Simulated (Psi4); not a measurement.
BeF (SMILES [Be][F]), doublet, geometry from GFN2-xTB (such geometries of metal compounds can be far from the true shape) (the spin is typed, not shown lowest).

Psi4 was given this input:
```
memory 2 GB

molecule mol {
0 2
Be   -0.000000   -0.000000   -0.967264
F     0.000000    0.000000    0.429895
}

set {
  basis 3-21g
  reference uks
}

energy('hse06')
print_variables()
```

Problem. What does this run give for the number of basis functions, <S^2>, dipole moment, nuclear repulsion energy?

Solution. 
* **number of basis functions**: 18
* **<S^2>**: 0.752
* **dipole moment**: 0.84 D
* **nuclear repulsion energy**: 13.6351 Eh

These values belong to the state on which the SCF converged, which isn't shown to be the lowest.
